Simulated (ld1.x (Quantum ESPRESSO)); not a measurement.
## Logarithmic derivatives: Cm (Z = 96), TM

```json
{
  "Element": "Cm (Z = 96)",
  "Generator": "ld1.x (Quantum ESPRESSO) 7.5",
  "Type": "norm-conserving Troullier–Martins (Kleinman–Bylander form)",
  "Functional": "PBE",
  "Relativity": "fully relativistic",
  "Frozen core": "[Xe] 4f14 5d10",
  "Valence charge": "18",
  "Reference configuration": "5f7 6s2 6p6 6d1 7s1 7p1",
  "Partial waves": "6s (bound): rc 1.45 bohr; 6p (bound): rc 2.45 bohr; 5f (bound): rc 1.35 bohr; 6d (bound): rc 4.00 bohr",
  "Local potential": "the d channel",
  "Core correction": "none"
}
```

Open shells are filled in proportion to 2j + 1 (rel_dist='average').

Occupied shells without a wave of their own: 7p, 7s. They enter only through the test configuration that unscreens the potential.

The phase is arctan(r·u′/u) with u = r·R(r), unwrapped; energies in Ry, scanned from -6 to 5 Ry. A pole is an energy at which the radial function vanishes at the test radius. The pseudo phase is shifted by a multiple of π to meet the all-electron one at the reference energy, and phase errors are pseudo minus all-electron; the curves can meet again beyond the range given. Levels narrower than the energy grid can be missing from the lists of poles. n/a: not evaluated, since a narrow level or a reset projector energy made the automatic matching unsafe.

Question: For each channel, where are the poles, and over which energies does the pseudopotential scatter like the atom?

Answer:

```csv
channel,radius (bohr),reference energy (Ry),"poles, all-electron","poles, pseudo",unbroken range about the reference energy with phases within 0.05 rad,phase error 1 Ry above the reference energy (rad)
s,4.34,-4.21,"0.05, 3.18","-0.15, 1.73, 4.36",below -0.8,+0.000
p1/2,4.34,-2.69,"0.60, 3.90","0.54, 3.72",below -0.3,+0.000
p3/2,4.34,-1.81,"-1.80, 0.99, 4.54","-1.80, 0.89, 4.00",below -0.1,+0.001
d3/2,4.34,-0.26,"-0.10, 2.21","-0.05, 2.30",not even at the reference energy,+0.219
d5/2,4.34,-0.21,"-0.02, 2.33","-0.05, 2.30",not even at the reference energy,-0.033
f5/2,4.34,-0.66,"1.56, 4.41","1.60, 4.81",below 0.5,+0.017
f7/2,4.34,-0.55,"1.59, 4.46","1.63, 4.85",n/a,n/a
```

The potential misses its own reference levels by up to 0.9 eV.

Phases in the f5/2 channel:

| E (Ry) | all-electron | pseudo |
| --- | --- | --- |
| -6.00 | 1.478 | 1.478 |
| -5.74 | 1.476 | 1.476 |
| -5.48 | 1.474 | 1.474 |
| -5.22 | 1.472 | 1.472 |
| -4.96 | 1.470 | 1.470 |
| -4.70 | 1.467 | 1.467 |
| -4.44 | 1.464 | 1.464 |
| -4.18 | 1.461 | 1.461 |
| -3.92 | 1.458 | 1.458 |
| -3.66 | 1.454 | 1.454 |
| -3.40 | 1.450 | 1.450 |
| -3.14 | 1.445 | 1.445 |
| -2.88 | 1.440 | 1.440 |
| -2.62 | 1.434 | 1.435 |
| -2.36 | 1.428 | 1.428 |
| -2.10 | 1.420 | 1.420 |
| -1.84 | 1.411 | 1.411 |
| -1.58 | 1.400 | 1.400 |
| -1.32 | 1.387 | 1.387 |
| -1.06 | 1.369 | 1.369 |
| -0.80 | 1.339 | 1.340 |
| -0.54 | 1.337 | 1.338 |
| -0.28 | 1.283 | 1.285 |
| -0.02 | 1.207 | 1.211 |
| 0.24 | 1.051 | 1.061 |
| 0.50 | 0.567 | 0.611 |
| 0.76 | -0.747 | -0.681 |
| 1.02 | -1.296 | -1.274 |
| 1.28 | -1.472 | -1.459 |
| 1.54 | -1.564 | -1.553 |
| 1.80 | -1.634 | -1.620 |
| 2.06 | -1.706 | -1.684 |
| 2.32 | -1.814 | -1.768 |
| 2.58 | -2.085 | -1.927 |
| 2.84 | -3.383 | -2.475 |
| 3.10 | -4.318 | -3.961 |
| 3.36 | -4.518 | -4.403 |
| 3.62 | -4.601 | -4.538 |
| 3.88 | -4.649 | -4.605 |
| 4.14 | -4.684 | -4.646 |
| 4.40 | -4.712 | -4.676 |
| 4.66 | -4.737 | -4.700 |
| 4.92 | -4.763 | -4.721 |

Run time: the run behind this took 7.8 s (wall time) on one thread (processor not recorded).
